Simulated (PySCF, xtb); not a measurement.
One start, two levels: BH3N (intended: SMILES [BH]N), bond B1-H3 stretched by 1.4 A.

```xyz
5

B      0.6337     0.3205    -0.5517
N      0.2327    -0.5443     0.4359
H     -0.9825     2.0454    -1.5670
H     -0.7019    -0.5694     0.8323
H      0.8179    -1.2521     0.8505
```
Charge 0, spin multiplicity 2.

With GFN2-xTB in xtb the first stationary point (minimum) lies 72.9 kcal/mol below the start; the intended bonds are there; point group Cs.

**Question.** What does B3LYP-D3(BJ)/def2-SVP, unrestricted, density fitting as run in PySCF 2.14.0 give from the same start?

**Answer.** The same connectivity: the first stationary point (minimum) lies 74.0 kcal/mol below the start; the intended bonds are there; point group Cs.
Distances (Å): B1–N2 1.379, B1–H3 1.206, N2–H4 1.020, N2–H5 1.015; angles (°): N2–B1–H3 125.5, B1–N2–H4 123.8, B1–N2–H5 123.4, H4–N2–H5 112.8. GFN2-xTB: This xTB method has no spin polarisation; the multiplicity only sets the occupations.
B3LYP-D3(BJ): <S²> = 0.75. Bonds are judged by distance (1.2 times the sum of covalent radii, 1.32 for bridging hydrogen, 1.5 where pieces are held stiffly; atoms across a flat four-ring of two O, N, S or halogen bridges, and doubly bridged s-block atoms, are not joined).
